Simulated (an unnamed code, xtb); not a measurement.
# C4H6O4: 8 structures ranked

8 gas-phase structures of C4H6O4, from a drawn sample of its isomers (lower ones may exist). Each was relaxed with GFN2-xTB; where two conformers were screened, the lower at r2SCAN-D4/def2-SVP is listed:

A. `O=C(O)C1OCCO1`, a singlet
B. `CCOC(=O)OC=O`, a singlet
C. `COC(=O)C(=O)OC`, a singlet
D. `CO[C@@H]1COC(=O)O1`, a singlet
E. `CO[C@H](C=O)OC=O`, a singlet
F. `O=COCCC(=O)O`, a singlet
G. `COC(=O)OC(C)=O`, a singlet
H. `CC(=O)OCC(=O)O`, a singlet

Task: Estimate their order in r2SCAN-D4/def2-SVP energy at these geometries, lowest first.

Result: Calculated order at r2SCAN-D4/def2-SVP: H (0.0), F (4.5), G (6.4), B (11.5), D (18.4), C (18.9), A (27.0), E (42.5) kcal/mol. Less than 1 kcal/mol parts D and C, so the order within that pair means little.

Energies above the lowest of each column, in kcal/mol; the last columns are at PBE0-D3(BJ)/def2-SVP geometries and were run for some of them only (a dash: not run or not comparable):

```tsv
structure	GFN2-xTB	HF/STO-3G	r2SCAN-D4/def2-SVP	PBE0-D3(BJ)/def2-SVP	CCSD(T)/def2-SVP + ΔMP2/def2-TZVPP
H	9.5	29.6	0.0	0.0	0.0
F	13.5	35.5	4.5	3.9	3.1
G	3.3	20.3	6.4	6.2	7.5
B	9.9	26.7	11.5	11.1	12.0
D	0.0	0.0	18.4	16.0	17.8
C	23.1	35.4	18.9	–	–
A	17.8	15.5	27.0	–	–
E	45.2	52.9	42.5	–	–
```

CCSD(T)/def2-SVP + ΔMP2/def2-TZVPP puts H lowest of those it was run on; GFN2-xTB picks D, HF/STO-3G picks D. Some further structures that were screened fall inside this span and aren't listed. Flexible structures stand in one conformer each, not always the lowest. Frequencies (GFN2-xTB) were run for B, D, F, G, H alone. The ΔMP2 step shifts differences by up to 4.5 kcal/mol, which makes them less sure. ΔMP2 is the change of the MP2 energy from the smaller to the larger basis.

Over these structures GFN2-xTB departs from r2SCAN-D4/def2-SVP by 7.2 kcal/mol on average once a common shift is removed. The r2SCAN-D4/def2-SVP energy: about 2 s on a shared host (unnamed code).

Hardware used for the timed runs behind this: 4 threads of Arm Neoverse V1. The machines were shared, and the unnamed code was a development build.
